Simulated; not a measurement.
`C[Si](C)(C)C#Cc1ccc(-c2ccc(-c3ccc(-c4ccc(C#C[Si](C)(C)C)o4)o3)o2)o1`. Total charge 0; singlet. Geometry PBE-D4/def2-SVP; atoms count from 1.

```xyz
58

C     4.161    9.282   -5.734
Si    2.835    8.025   -6.218
C     1.131    8.841   -6.283
C     3.250    7.232   -7.884
C     2.794    6.703   -4.925
C     2.769    5.818   -4.060
C     2.766    4.819   -3.069
C     3.706    4.444   -2.112
C     3.146    3.362   -1.385
C     1.890    3.133   -1.939
C     0.857    2.186   -1.640
C    -0.398    1.951   -2.188
C    -0.958    0.867   -1.460
C    -0.011    0.503   -0.509
C     0.012   -0.505    0.507
C     0.959   -0.871    1.458
C     0.398   -1.954    2.187
C    -0.858   -2.187    1.639
C    -1.892   -3.133    1.939
C    -3.148   -3.360    1.386
C    -3.708   -4.442    2.114
C    -2.768   -4.819    3.070
C    -2.771   -5.817    4.060
C    -2.795   -6.702    4.925
Si   -2.833   -8.025    6.218
C    -4.423   -9.022    5.991
C    -2.800   -7.204    7.921
C    -1.315   -9.128    5.990
O    -1.655   -4.009    2.956
O    -1.095   -1.306    0.617
O     1.094    1.304   -0.618
O     1.653    4.009   -2.956
H     3.936    9.738   -4.749
H     4.215   10.096   -6.486
H     5.159    8.804   -5.673
H     0.345    8.097   -6.528
H     1.108    9.633   -7.060
H     0.874    9.303   -5.309
H     2.498    6.465   -8.156
H     4.244    6.742   -7.854
H     3.266    7.998   -8.687
H     4.684    4.915   -1.972
H     3.591    2.805   -0.554
H    -0.844    2.508   -3.019
H    -1.936    0.396   -1.600
H     1.937   -0.400    1.597
H     0.844   -2.511    3.017
H    -3.594   -2.803    0.556
H    -4.687   -4.912    1.974
H    -4.459   -9.491    4.988
H    -5.318   -8.376    6.102
H    -4.485   -9.828    6.752
H    -3.683   -6.548    8.063
H    -2.803   -7.970    8.724
H    -1.890   -6.582    8.043
H    -1.321   -9.610    4.992
H    -0.380   -8.539    6.081
H    -1.294   -9.927    6.761
```

Single mean-field runs in def2-TZVP are fitted with def2-universal-jkfit.

Q: Estimate the Mulliken populations of the heavy atoms from the PBE0/def2-TZVP orbitals of the program.

A: 
```json
{"atom": "C1", "charge (e)": "-0.48"}
{"atom": "Si2", "charge (e)": "0.34"}
{"atom": "C3", "charge (e)": "-0.48"}
{"atom": "C4", "charge (e)": "-0.48"}
{"atom": "C5", "charge (e)": "0.06"}
{"atom": "C6", "charge (e)": "-0.03"}
{"atom": "C7", "charge (e)": "-0.04"}
{"atom": "C8", "charge (e)": "-0.19"}
{"atom": "C9", "charge (e)": "-0.24"}
{"atom": "C10", "charge (e)": "0.20"}
{"atom": "C11", "charge (e)": "0.22"}
{"atom": "C12", "charge (e)": "-0.22"}
{"atom": "C13", "charge (e)": "-0.22"}
{"atom": "C14", "charge (e)": "0.20"}
{"atom": "C15", "charge (e)": "0.20"}
{"atom": "C16", "charge (e)": "-0.22"}
{"atom": "C17", "charge (e)": "-0.22"}
{"atom": "C18", "charge (e)": "0.22"}
{"atom": "C19", "charge (e)": "0.20"}
{"atom": "C20", "charge (e)": "-0.24"}
{"atom": "C21", "charge (e)": "-0.19"}
{"atom": "C22", "charge (e)": "-0.04"}
{"atom": "C23", "charge (e)": "-0.03"}
{"atom": "C24", "charge (e)": "0.06"}
{"atom": "Si25", "charge (e)": "0.34"}
{"atom": "C26", "charge (e)": "-0.48"}
{"atom": "C27", "charge (e)": "-0.48"}
{"atom": "C28", "charge (e)": "-0.48"}
{"atom": "O29", "charge (e)": "-0.21"}
{"atom": "O30", "charge (e)": "-0.22"}
{"atom": "O31", "charge (e)": "-0.22"}
{"atom": "O32", "charge (e)": "-0.21"}
```
Mulliken values depend strongly on the basis.

Q: And the Mayer bond orders between heavy atoms (over 0.3)?

A: C1–Si2 1.00 (1.89 Å); Si2–C3 1.00 (1.89 Å); Si2–C4 1.00 (1.89 Å); Si2–C5 0.97 (1.85 Å); C5–C6 2.57 (1.24 Å); C6–C7 1.32 (1.41 Å); C7–C8 1.51 (1.39 Å); C7–O32 1.06 (1.38 Å); C8–C9 1.29 (1.42 Å); C9–C10 1.48 (1.39 Å); C10–C11 1.07 (1.43 Å); C10–O32 1.16 (1.36 Å); C11–C12 1.48 (1.39 Å); C11–O31 1.11 (1.37 Å); C12–C13 1.26 (1.42 Å); C13–C14 1.48 (1.39 Å); C14–C15 1.08 (1.43 Å); C14–O31 1.11 (1.37 Å); C15–C16 1.48 (1.39 Å); C15–O30 1.11 (1.37 Å); C16–C17 1.26 (1.42 Å); C17–C18 1.48 (1.39 Å); C18–C19 1.07 (1.43 Å); C18–O30 1.11 (1.37 Å); C19–C20 1.48 (1.39 Å); C19–O29 1.16 (1.36 Å); C20–C21 1.29 (1.42 Å); C21–C22 1.51 (1.39 Å); C22–C23 1.32 (1.41 Å); C22–O29 1.06 (1.38 Å); C23–C24 2.57 (1.24 Å); C24–Si25 0.97 (1.85 Å); Si25–C26 1.00 (1.89 Å); Si25–C27 1.00 (1.89 Å); Si25–C28 1.00 (1.89 Å).
